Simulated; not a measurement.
The numbers below are computed, except where a source is named.
Initial-state core-level shifts of neutral roentgenium when its valence configuration changes from [Rn] 5f14 6d10 7s1. Code: a radial shooting solver on a logarithmic mesh with Libxc functionals. Model: scalar-relativistic Kohn-Sham, PBE, spin-unpolarised, spherical densities, finite nucleus; Fermi nuclear charge, rms radius 6.05 fm (estimated from 0.836 A^(1/3) + 0.57 fm). Shifts are changes of the shell-averaged eigenvalues in eV (positive: less bound); the change of the density at the nucleus, which sets a Mossbauer isomer shift, is in e/bohr^3, on a base of 3.697e+07.

valence                     1s       3d       4f       5p  density at nucleus
5f14 6d9.5 7s1.5        -0.789   -0.833   -0.821   -0.817                +769
5f14 6d8 7s1 7p2        -8.311   -8.412   -8.378   -8.354                +367
5f14 6d10 7p1           -2.580   -2.532   -2.547   -2.552               -1425
5f14 6d9 7s1 7p1        -4.242   -4.285   -4.274   -4.267                +182
5f13 6d10 7p2          -14.756  -16.021  -15.754  -14.538                -730
5f14 6d10 7s0.5 7p0.5   -1.370   -1.345   -1.353   -1.356                -688
5f13 6d10 7s2           -9.753  -11.108  -10.813   -9.590               +2359
5f14 6d7 7s1 7p3       -12.384  -12.552  -12.488  -12.434                +560
5f14 6d9 7p2            -6.482   -6.483   -6.484   -6.479               -1401

Run times: 10 timed runs behind this took 0.21 to 0.22 s of wall time each (median 0.21 s), on one thread (processor not recorded).
